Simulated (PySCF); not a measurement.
The PySCF input:
```python
from pyscf import gto, scf, mcscf, mrpt
import numpy

mol = gto.Mole()
mol.atom = '''
    C    -2.078149   -0.504970    0.016998
    Si   -0.253510   -0.065700    0.000603
    Cl    1.095915   -1.471763   -0.004347
    Cl    0.282973    1.808429   -0.006601
    H    -2.542640   -0.246722    0.971883
    H    -2.248391   -1.570658   -0.147803
    H    -2.632036    0.043677   -0.748389
'''
mol.basis = 'sto-3g'
mol.charge = 1
mol.spin = 0
mol.verbose = 4
mol.build()

mf = scf.RHF(mol)
mf.kernel()
mc = mcscf.CASCI(mf, 2, 2)
mc.fix_spin_(ss=0.0)
mc.kernel()
occ = numpy.linalg.eigvalsh(mc.fcisolver.make_rdm1(mc.ci, mc.ncas, mc.nelecas))[::-1]
ss = mc.fcisolver.spin_square(mc.ci, mc.ncas, mc.nelecas)[0]
print('natural occupations', occ.round(4), ' <S^2>', round(ss, 4))
e2 = mrpt.NEVPT(mc).kernel()
print('E(NEVPT2) = %.10f' % (mc.e_tot + e2))
```

**Question.** What is the computed total energy (CASCI(2,2)+NEVPT2/STO-3G in PySCF)?

**Answer.** -1233.881578 Ha

**Question.** Give the NEVPT2 correction at the level CASCI(2,2)+NEVPT2/STO-3G.

**Answer.** -0.1081 Eh

**Question.** Give the number of basis functions at the level CASCI(2,2)+NEVPT2/STO-3G.

**Answer.** 35

**Question.** Give the nuclear repulsion energy at the level CASCI(2,2)+NEVPT2/STO-3G.

**Answer.** 263.6310 Eh
